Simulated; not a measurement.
Ag(CO)(SeMe) (C₂H₃AgOSe). Total charge 0; triplet. Geometry PBE-D4/def2-SVP; atoms count from 1.

```xyz
8

Ag    0.310    0.020    1.604
C    -0.725    1.189    3.042
O    -1.303    1.023    4.048
Se    1.637    0.028   -0.612
C     0.222   -0.507   -1.849
H    -0.382   -1.325   -1.413
H     0.674   -0.804   -2.813
H    -0.432    0.375   -2.007
```

In the def2 sets Ag takes a core potential; there is no spin–orbit coupling. At PBE0-D4/def2-TZVP a singlet of charge 0 lies 2.44 eV below the triplet, each at its own geometry.

(1) Estimate the Mulliken populations from the PBE0/def2-TZVP orbitals of the program.

(2) Where does the spin sit?

(3) And the Mayer bond orders between bonded heavy atoms (over 0.3)?

Answers

(1) 
```json
{"atom": "Ag1", "charge (e)": "-0.02", "spin (α − β)": "0.57", "d electrons": "9.77"}
{"atom": "C2", "charge (e)": "-0.05", "spin (α − β)": "0.31", "d electrons": "–"}
{"atom": "O3", "charge (e)": "-0.13", "spin (α − β)": "0.14", "d electrons": "–"}
{"atom": "Se4", "charge (e)": "0.09", "spin (α − β)": "0.98", "d electrons": "–"}
{"atom": "C5", "charge (e)": "-0.40", "spin (α − β)": "-0.06", "d electrons": "–"}
{"atom": "H6", "charge (e)": "0.17", "spin (α − β)": "0.02", "d electrons": "–"}
{"atom": "H7", "charge (e)": "0.16", "spin (α − β)": "0.00", "d electrons": "–"}
{"atom": "H8", "charge (e)": "0.17", "spin (α − β)": "0.03", "d electrons": "–"}
```
Mulliken values and Mayer orders depend strongly on the basis.

(2) Summed by element: Ag 0.57, C 0.25, O 0.14, Se 0.98, H 0.05, of 2 unpaired in all. Largest on single atoms: Se4 0.98, Ag1 0.57, C2 0.31.

(3) Ag1–C2 0.83 (2.12 Å); Ag1–Se4 0.57 (2.58 Å); C2–O3 2.21 (1.17 Å); Se4–C5 1.01 (1.95 Å).
